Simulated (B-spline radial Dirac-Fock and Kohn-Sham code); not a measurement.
# Compton profile of At²⁸⁺

System: At²⁸⁺, [Kr] 4d10 4f11.

Input file task.json (cfg lists n, l and occupation; rrms is the nuclear radius in fm):

```json
{"items": [{
  "Z": 85,
  "q": 28,
  "cfg": [[1, 0, 2], [2, 0, 2], [2, 1, 6], [3, 0, 2], [3, 1, 6], [3, 2, 10], [4, 0, 2], [4, 1, 6], [4, 2, 10], [4, 3, 11]],
  "A": 210,
  "rrms": 5.5391,
  "do": ["scatter"],
  "s": [0.0, 0.07, 0.09, 0.11, 0.13, 0.16, 0.2, 0.25, 0.31, 0.38, 0.46, 0.57, 0.7, 0.86, 1.06, 1.3, 1.59, 1.96, 2.41, 2.96, 3.64, 4.48, 5.5],
  "pz": [0, 0.1, 0.2, 0.3, 0.4, 0.5, 0.6, 0.8, 1.0, 1.2, 1.4, 1.6, 1.8, 2.0, 2.5, 3.0, 4.0, 5.0, 7.0, 10.0, 15.0, 20.0, 30.0, 40.0, 60.0, 100.0],
  "hv_scatter": [2000, 5000, 10000, 17479.3, 30000, 100000, 200000, 1000000]
}]}
```

Launch: `python xray_run.py task.json out`

Level of theory: the impulse approximation on Dirac-Fock orbitals of the configuration average with a finite nucleus; a radial atomic solver. pz is in atomic units of momentum; subshell profiles are per electron, for a selection of subshells; open shells are spread over both j values by their weights.

```tsv
pz	J total	J 2s1/2	J 2p1/2	J 3d5/2	J 4f7/2
0	2.794	0.0299	0.0145	0.0277	0.0511
0.5	2.787	0.0299	0.0145	0.0277	0.0511
0.6	2.784	0.0298	0.0145	0.0277	0.0511
0.8	2.777	0.0298	0.0145	0.0277	0.0511
1	2.768	0.0298	0.0145	0.0277	0.0511
1.2	2.756	0.0297	0.0145	0.0277	0.0511
1.4	2.742	0.0297	0.0145	0.0277	0.0511
1.6	2.726	0.0296	0.0145	0.0277	0.0511
1.8	2.707	0.0295	0.0145	0.0277	0.0511
2	2.686	0.0294	0.0145	0.0277	0.0511
2.5	2.623	0.0292	0.0145	0.0277	0.0511
3	2.544	0.0289	0.0145	0.0277	0.0510
4	2.337	0.0282	0.0145	0.0276	0.0501
5	2.079	0.0272	0.0145	0.0275	0.0479
7	1.524	0.0249	0.0144	0.0270	0.0382
10	0.9200	0.0207	0.0142	0.0245	0.0203
15	0.4660	0.0134	0.0132	0.0167	0.00500
20	0.2658	0.00752	0.0116	0.00911	0.00115
30	0.1050	0.00190	0.00756	0.00203	7.48e-05
40	0.04968	0.000791	0.00425	0.000436	7.17e-06
60	0.01609	0.000689	0.00120	2.87e-05	< 1e-6
100	0.003590	0.000273	0.000135	< 1e-6	< 1e-6
```

J(0) = 2.794. The 4d5/2 subshell gives the largest part, 14 %.

Mean momentum ⟨p⟩ by subshell (a.u.): 1s1/2 96.3, 2s1/2 34.3, 2p1/2 44.8, 2p3/2 37.7, 3s1/2 17.2, 3p1/2 20.5, 3p3/2 18.4, 3d3/2 22.1, 3d5/2 21.4, 4s1/2 9.29, 4p1/2 10.5, 4p3/2 9.63, 4d3/2 10.8, 4d5/2 10.6, 4f5/2 11.6, 4f7/2 11.4.

Values without a named source are computed, but for edge energies of neutral atoms, which are taken from tables.
